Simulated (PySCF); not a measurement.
C3H4, charge +1, doublet, at a GFN2-xTB geometry (a state made from the parent by changing its charge; the spin is typed, not shown lowest); MN15/3-21G run with PySCF.

This input is right and runs as meant.

Here is a job for PySCF.
```python
from pyscf import gto, scf, dft

mol = gto.Mole()
mol.atom = '''
    C     1.298426   -0.000350   -0.000139
    C    -0.000000   -0.000000   -0.000000
    C    -1.298426    0.000350    0.000139
    H     1.890776   -0.734607   -0.542867
    H     1.891288    0.733588    0.542461
    H    -1.890815    0.888706   -0.210728
    H    -1.891249   -0.887687    0.211134
'''
mol.basis = '3-21g'
mol.charge = 1
mol.spin = 1
mol.verbose = 5
mol.build()

mf = dft.UKS(mol)
mf.xc = 'mn15'
mf.kernel()
```

It converges to -115.34802 Eh.

Edit:
```diff
 '''
-mol.basis = '3-21g'
+mol.basis = '3-211g'
 mol.charge = 1
```

### Question
What happens when this is run?

### Answer
The basis name is misspelt as 3-211g. The program stops before any SCF cycle: `KeyError: '3211g'`.

Edit:
```diff
 mol.charge = 1
-mol.spin = 1
 mol.build()
```

### Question
What happens when this is run?

### Answer
spin was left out for an open shell. The program stops before any SCF cycle: `RuntimeError: Electron number 21 and spin 0 are not consistent`.

Edit:
```diff
 mf = dft.UKS(mol)
-mf.xc = 'mn15'
+mf.func = 'mn15'
 mf.kernel()
```

### Question
What does the program do after this edit?

### Answer
The functional was set on a name that is no attribute, so the default LDA ran. The run ends without an error, but with the wrong result: -114.56417 Eh against -115.34802 Eh for the correct input (491.9 kcal/mol). Signs: functional in use LDA,VWN in place of mn15; <S^2> 0.75 in place of 0.76.

Edit:
```diff
 mf.xc = 'mn15'
+mf.grids.level = 0
 mf.kernel()
```

### Question
What happens when this is run?

### Answer
grids.level = 0 is too coarse. The run ends without an error, but with the wrong result: -115.28044 Eh against -115.34802 Eh for the correct input (42.40 kcal/mol). Signs: electrons on the grid 21.007 in place of 21.000.
